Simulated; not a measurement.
The numbers below are computed, except where a source is named.
Species: the californium ion Cf53+. Configuration: [Kr] 4d9 (the NIST ground configuration). Code: a radial shooting solver on a logarithmic mesh with Libxc functionals. Model: non-relativistic Kohn-Sham, PBE, spin-polarised, spherical densities, point nucleus; open shells are filled with parallel spins first (spin-orbit coupling, left out, can overturn this in heavy ions); relativity is left out, which matters for an element this heavy.

Radial electron density D(r) = 4 pi r^2 rho(r):

```
   r/bohr * D(r) (the largest magnitude, 184, reaches the edge; | marks zero)
 0.001429 |   *
 0.001845 |     *
 0.002384 |        *
 0.003079 |            *
 0.003946 |                 *
 0.005097 |                        *
 0.006584 |                              *
 0.008505 |                                   *
  0.01099 |                                     *
  0.01419 |                                    *
  0.01833 |                                   *
  0.02368 |                                    *
  0.03059 |                                           *
  0.03951 |                                                    *
  0.05104 |                                                      *
  0.06593 |                                                 *
  0.08517 |                                               *
     0.11 |                                                  *
   0.1421 |                                           *
   0.1836 |                         *
   0.2352 |                      *
   0.3039 |                       *
   0.3925 |            *
   0.5071 |  *
    0.655 *
   0.8461 *
```

D(r) has 4 maxima, at r = 0.0116, 0.0475, 0.112, 0.278 bohr, and minima at 0.0195, 0.0793, 0.215 bohr, inside which lie 1.90, 11.65, 29.22 electrons.

Time and hardware: the calculation behind this took 0.18 s (wall time) on one thread (processor not recorded).
